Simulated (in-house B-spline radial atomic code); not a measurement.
Orbital energies and mean radii along the 7-electron series, configuration [He] 2s2 2p3. The effective charge is n√(-2ε), a non-relativistic measure. Computed with a radial B-spline atomic code at the basis-set limit: non-relativistic Hartree-Fock, average of the configuration, point nuclei.

This level leaves out relativity, spin-orbit splitting included, which matters for heavy ions.

```csv
ion,Z,energy of 2p (Eh),mean radius of 2p (bohr),energy of 2s (Eh),mean radius of 2s (bohr),energy of 1s (Eh),mean radius of 1s (bohr),effective charge of 2p
Cf91+,98,-1093.49,0.052696,-1105.06,0.062764,-4635.82,0.01539,93.53
Es92+,99,-1117.01,0.052146,-1128.69,0.062114,-4732.6,0.015234,94.531
Fm93+,100,-1140.77,0.051608,-1152.58,0.061477,-4830.37,0.015081,95.531
Md94+,101,-1164.78,0.051081,-1176.71,0.060854,-4929.15,0.014931,96.531
No95+,102,-1189.04,0.050564,-1201.1,0.060243,-5028.92,0.014784,97.531
Lr96+,103,-1213.55,0.050058,-1225.73,0.059644,-5129.69,0.014639,98.531
Rf97+,104,-1238.32,0.049561,-1250.62,0.059057,-5231.47,0.014498,99.532
```

Task: How does the screening of 2p change?

Result: Z less the effective charge goes from 4.47 at Z = 98 to 4.47 at Z = 104.

Run times: 7 timed runs behind this needed 0.02 to 0.04 s of wall time each (median 0.03 s), on one thread (processor not recorded).
